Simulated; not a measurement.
Question: Coulomb parameter of the 5f shell of the americium ion Am2+ in the model configuration [Rn] 5f6 7p1, as a second difference U = [E(n + 1) + E(n - 1) - 2 E(n)] / (1)^2 with all orbitals relaxed. "Bare": the charge of the atom changes with n. "Screened": the 7p shell takes up the change at fixed total charge, which measures U(5f,5f) + U(7p,7p) - 2 U(5f,7p). Method: scalar-relativistic Kohn-Sham, LDA (Slater exchange, Perdew-Wang correlation), spin-unpolarised, spherical densities, point nucleus; computed with a radial shooting solver on a logarithmic mesh with Libxc functionals. Estimate both.

Answer: U(bare) = 13.354 eV, U(screened by 7p) = 5.041 eV, against the Slater integral F0(5f,5f) = 19.853 eV with frozen orbitals.

Time and hardware: 5 timed runs behind this took 0.19 to 0.2 s of wall time each (median 0.19 s), on one thread (processor not recorded).
